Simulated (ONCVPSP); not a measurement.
## Building the ONCV potential for Hf (PBE, fully relativistic).

hafnium (Hf), optimised norm-conserving Vanderbilt (ONCV), made with ONCVPSP 4.0.1 (PBE, fully relativistic). Core [Xe] 4f14, reference 5d2 6s1 (charge +1). Waves: 6s: rc 2.98 bohr, ncon 4, nbas 7, qcut 1.8 1/bohr, 2 projectors, debl 1.3 Ha; p scattering state at 0.12 Ha: rc 2.88 bohr, ncon 4, nbas 9, qcut 2.7 1/bohr, 1 projector; 5d: rc 2.64 bohr, ncon 4, nbas 8, qcut 6.6 1/bohr, 1 projector. Local part: polynomial inside 1.80 bohr (lpopt 3, dvloc0 4 Ha). Core correction: polynomial model core, fcfact 0.6.

Open shells are filled in proportion to 2j + 1.

In the p channel the program set the typed energies aside and used 0.050 Ha (j = l + 1/2; the other j can differ).

All-electron outer shells of the reference configuration (PBE, scalar-relativistic, ld1.x):

```json
{"shell": "4f", "level (eV)": "-23.76", "outermost node (bohr)": "–", "outermost maximum (bohr)": "0.45"}
{"shell": "6s", "level (eV)": "-10.97", "outermost node (bohr)": "1.36", "outermost maximum (bohr)": "2.78"}
{"shell": "5d", "level (eV)": "-9.21", "outermost node (bohr)": "0.67", "outermost maximum (bohr)": "1.67"}
```

Results:

| Quantity | Value |
| --- | --- |
| Cutoffs needed | 12 Ha and 15 Ha (the cutoffs (Ha) at which the residual kinetic energy of the hardest occupied pseudo-wave falls to 1 and 0.1 mHa per electron) |
| Ghost test | no bound ghost flagged; GHOST(+) flagged for s at 58.4 eV |
| Largest excitation error | -230 meV (all-electron minus pseudo) for 5d1 6s0, out of 4 test configurations |
| rms error of d²Exc/dni dnj | 15.14 mHa without and 2.62 mHa with the model core |

Generation and tests took about 8.9 s on one core of a shared server CPU.
